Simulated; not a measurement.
Species: C$_{8}$H$_{7}$Ga, SMILES `[CH]1=Cc2cccc[c]2[GaH]1` with one electron removed (charge 1, multiplicity 2).

### Question
Give a relaxed geometry from PBE0-D3(BJ)/def2-SVP run with an electronic-structure code.

### Answer
the end point of this relaxation (outside a Z-matrix the atoms follow the SMILES, hydrogens last).
Bonded distances (Å): C1–C2 1.388, C1–Ga9 1.998, C1–H10 1.095, C2–C3 1.432, C2–H11 1.097, C3–C4 1.420, C3–C8 1.448, C4–C5 1.379, C4–H12 1.093, C5–C6 1.413, C5–H13 1.092, C6–C7 1.410, C6–H14 1.094, C7–C8 1.381, C7–H15 1.093, C8–Ga9 1.987, Ga9–H16 1.538. Bond angles (°): C2–C1–Ga9 108.3, C2–C1–H10 119.0, Ga9–C1–H10 132.6, C1–C2–C3 119.0, C1–C2–H11 122.3, C3–C2–H11 118.7, C2–C3–C4 121.7, C2–C3–C8 117.2, C4–C3–C8 121.0, C3–C4–C5 119.1, C3–C4–H12 119.9, C5–C4–H12 121.0, C4–C5–C6 119.9, C4–C5–H13 120.5, C6–C5–H13 119.6, C5–C6–C7 121.5, C5–C6–H14 119.1, C7–C6–H14 119.5, C6–C7–C8 120.0, C6–C7–H15 118.9, C8–C7–H15 121.0, C3–C8–C7 118.4, C3–C8–Ga9 107.4, C7–C8–Ga9 134.3, C1–Ga9–C8 88.1, C1–Ga9–H16 135.7, C8–Ga9–H16 136.3.
